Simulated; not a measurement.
Bk56+, 41 electrons, occupied as [Kr] 4d5 (the NIST ground configuration). All-electron calculation, non-relativistic Kohn-Sham, TPSS, spin-polarised, spherical densities, point nucleus; open shells are filled with parallel spins first (spin-orbit coupling, left out, can overturn this in heavy ions); meta-GGA in the generalised Kohn-Sham scheme; relativity is left out, which matters for an element this heavy. Program: a radial shooting solver on a logarithmic mesh with Libxc functionals.

Normalised radial functions P(r) = r R(r), r in bohr:

```
   r/bohr * 3d down, o 4p up, + 4p down (the largest magnitude, 2.84, reaches the edge; | marks zero, & curves that meet)
0.0009808                             &
 0.001429                             &
 0.002097                             &
 0.003079                             &
 0.004521                             *&
 0.006584                             * &
 0.009666                             *  &
  0.01419                             |*   &
  0.02083                             | *     &
  0.03035                             |     *  &
  0.04455                             |      &    *
  0.06541                            &|                   *
  0.09603                  &          |                          *
    0.141                   &         |                        *
   0.2053                             |        &    *
   0.3015                             |   *                &
   0.4426                             *          &
   0.6498                             * &
   0.9464                             &
    1.389                             &
```

3d down: eigenvalue -7120.7 eV, 0 radial nodes, <r> = 0.130 bohr, 90 % of the charge inside 0.199 bohr. 4p up: eigenvalue -3690.9 eV, 2 radial nodes at r = 0.0626, 0.176 bohr, <r> = 0.304 bohr, 90 % of the charge inside 0.433 bohr. 4p down: eigenvalue -3671.4 eV, 2 radial nodes at r = 0.0626, 0.176 bohr, <r> = 0.305 bohr, 90 % of the charge inside 0.433 bohr.

Time and hardware: the run behind this took 0.17 s of wall time on one thread (processor not recorded).
